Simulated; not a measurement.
Molecule: CH₅O₃Si, net charge -1, singlet state. It need not be the lowest isomer of its formula. Whether it binds its extra electron was not tested at this geometry. 
Coordinates optimised at B3LYP-D3(BJ)/def2-TZVP:
SMILES: C[Si]([O-])(O)O
```xyz
10

Si     0.0671    -0.1100    -0.0678
C     -1.7994     0.2067     0.0128
O      0.5960    -1.3520    -0.8500
O      0.6519     1.3686    -0.6768
O      0.4973    -0.1180     1.5795
H     -2.3126    -0.6356     0.4849
H     -2.2114     0.3373    -0.9915
H     -2.0244     1.1082     0.5915
H      1.3253     1.1445    -1.3262
H      1.1184    -0.8440     1.6917
```
Charge -1, spin multiplicity 1.

Basis-set convergence of Hartree-Fock and MP2 correlation energies (hartree) with the program. Valence correlation only, unless marked. Spin-orbit coupling is left out. No relativistic terms. This anion needs diffuse functions, which these sets lack.

```json
[
 {"basis": "cc-pV(D+d)Z", "functions": "104", "E(HF)": "-554.47071", "E(corr, MP2)": "-0.81087"},
 {"basis": "cc-pV(T+d)Z", "functions": "229", "E(HF)": "-554.59844", "E(corr, MP2)": "-1.03756"},
 {"basis": "cc-pV(Q+d)Z", "functions": "434", "E(HF)": "-554.62858", "E(corr, MP2)": "-1.12100"},
 {"basis": "cc-pV(5+d)Z", "functions": "739", "E(HF)": "?", "E(corr, MP2)": "?"}
]
```

What belongs in the gaps?


- cc-pV(5+d)Z, E(HF): -554.63593
- cc-pV(5+d)Z, E(corr, MP2): -1.15533
